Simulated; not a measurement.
Np16+, 77 electrons, occupied as [Xe] 4f14 5d9.

All-electron calculation, scalar-relativistic Kohn-Sham, PBE, spin-unpolarised, spherical densities, point nucleus. Program: a radial shooting solver on a logarithmic mesh with Libxc functionals.

Energy parts (Ry):
| part | energy |
|---|---|
| total | -57387.1206 |
| kinetic | 67931.8094 |
| electron-nucleus | -143995.0821 |
| Hartree | 19616.9940 |
| exchange-correlation | -940.8419 |

Orbitals (lengths in bohr, moments of r in powers of bohr; r(max) is where P^2 peaks; r(90%) holds 90 % of the orbital's charge):
| orbital | occ. | eigenvalue (Ry) | r(90%) | r(max) | <r^2> |
|---|---|---|---|---|---|
| 1s | 2 | -8784.957 | 0.0249 | 0.007952 | 0.0002532 |
| 2s | 2 | -1666.938 | 0.0881 | 0.04745 | 0.003780 |
| 2p | 6 | -1382.189 | 0.0862 | 0.04071 | 0.003405 |
| 3s | 2 | -438.4716 | 0.214 | 0.1344 | 0.02421 |
| 3p | 6 | -359.6820 | 0.224 | 0.1375 | 0.02610 |
| 3d | 10 | -292.7787 | 0.211 | 0.1125 | 0.02175 |
| 4s | 2 | -128.2503 | 0.449 | 0.2990 | 0.1113 |
| 4p | 6 | -102.5015 | 0.489 | 0.3202 | 0.1303 |
| 4d | 10 | -77.08975 | 0.519 | 0.3230 | 0.1417 |
| 4f | 14 | -50.33333 | 0.534 | 0.2797 | 0.1392 |
| 5s | 2 | -44.47681 | 0.904 | 0.6165 | 0.4615 |
| 5p | 6 | -36.23723 | 1.01 | 0.6824 | 0.5733 |
| 5d | 9 | -27.52072 | 1.16 | 0.7582 | 0.7346 |
| 6s | 0 | -21.10872 | 1.67 | 1.192 | 1.613 |
| 6p | 0 | -18.12438 | 1.86 | 1.334 | 1.998 |

The highest occupied level is 5d at -374.44 eV. The density falls to 0.001 e/bohr^3 at r = 1.92 bohr. Summed over all electrons, <r^2> = 15.80 bohr^2, which gives a Langevin (diamagnetic) susceptibility term of -12.5 x 10^-6 cm^3/mol.

The run behind this took 0.16 s of wall time on one thread (processor not recorded).
